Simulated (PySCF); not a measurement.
# Two-component Hartree-Fock for Cf⁸⁹⁺ (californium, charge +89)

Start: [He] 2s2 2p5; 2p1/2 filled at m_j = -1/2, +1/2; 2p3/2 filled at m_j = -1/2, +1/2, +3/2. Calculated with PySCF 2.14 in an uncontracted even-tempered set (16 s from 92 bohr⁻², ratio 2.4; 14 p from 120 bohr⁻², ratio 2.4; 5 d from 400 bohr⁻², ratio 2.6; 4 f from 600 bohr⁻², ratio 2.6): generalised Hartree-Fock with the X2C-1e Hamiltonian and a Gaussian nucleus; one run each with spin-orbit coupling (SO) switched off, then screened by Boettger's factors.

```
spinor shell  electrons  ε, spin-free (eV)  ε, screened SO (eV)  weight of nominal j (screened SO)  rms radius, screened SO (bohr)
       1s1/2          2          -146196.6            -146070.0                              1.000                          0.0138
       2s1/2          2           -35720.8             -35685.2                              1.000                          0.0551
       2p1/2          2           -30918.0             -34997.8                              1.000                          0.0457
       2p3/2          3           -30918.0             -29538.9                              1.000                          0.0555
```

| quantity | spin-free | screened SO |
| --- | --- | --- |
| E (hartree) | -19869.34098 | -20021.86730 |
| M_J | 3/2 | 3/2 |
| ⟨J²⟩ | 3.750 | 3.750 |
| ⟨L²⟩ | 2.000 | 2.099 |
| ⟨S²⟩ | 0.750 | 0.849 |

Each row is a mean over spinors that exchange with the open shell spreads, by up to 94.492 eV (2s1/2).

Breit and QED terms are absent; they matter most for the inner s and p1/2 levels.

Densities and radii are taken from the X2C orbitals without a picture-change correction, which distorts them close to the nucleus.

Without spin-orbit coupling the j labels of p, d and f shells carry no meaning; the spin-free column gives the mean over the occupied spinors of each nl shell.
